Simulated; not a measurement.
```yaml
crystal:
  periodic: [false, false, false]
  atoms:
    - {symbol: Sr, position_ang: [0.208896, -3.322708, -3.281039]}
    - {symbol: O, position_ang: [-0.262993, -3.391715, -1.139373]}
    - {symbol: Sr, position_ang: [0.637436, -3.419100, 1.107892]}
    - {symbol: O, position_ang: [-0.028807, -3.270559, 3.234546]}
    - {symbol: O, position_ang: [-0.214650, -1.168970, -3.328349]}
    - {symbol: Sr, position_ang: [-1.029572, -1.072904, -1.029718]}
    - {symbol: O, position_ang: [0.065242, -1.123314, 1.092649]}
    - {symbol: Sr, position_ang: [-0.609819, -1.117696, 3.362110]}
    - {symbol: Sr, position_ang: [0.592911, 1.122901, -3.354954]}
    - {symbol: O, position_ang: [-0.083708, 1.121681, -1.088938]}
    - {symbol: Sr, position_ang: [1.020760, 1.066092, 1.030488]}
    - {symbol: O, position_ang: [0.205085, 1.167332, 3.326330]}
    - {symbol: O, position_ang: [0.037309, 3.285992, -3.213166]}
    - {symbol: Sr, position_ang: [-0.645115, 3.425012, -1.093862]}
    - {symbol: O, position_ang: [0.269065, 3.388717, 1.143756]}
    - {symbol: Sr, position_ang: [-0.209140, 3.323338, 3.283029]}
basis:
  gaussian: {orbitals: def2-TZVP}
magnetization: {spin_polarized: true, initial_magnetization: 2}
hamiltonian: {xc: pbe0, dispersion: d4}
scf: {omitted_lower_state_checks: [starts]}
output: {orbitals: {seedname: orbitals}}
```

```sh
$ dft run in.yaml --threads 4 --pin off --events-out ev --progress --plain --max-ram 6963MiB
```

Task: Does this run fit into the memory that it is given?

Result: No. It has 512 basis functions, and the program plans for 11 GiB where 7 GiB are given.

Run time: the PBE0-D4/def2-TZVP single point behind this (16 atoms in its input) lasted 22 s of wall time on 4 threads of Arm Neoverse V1. The host was shared with other jobs. The program was a development build.
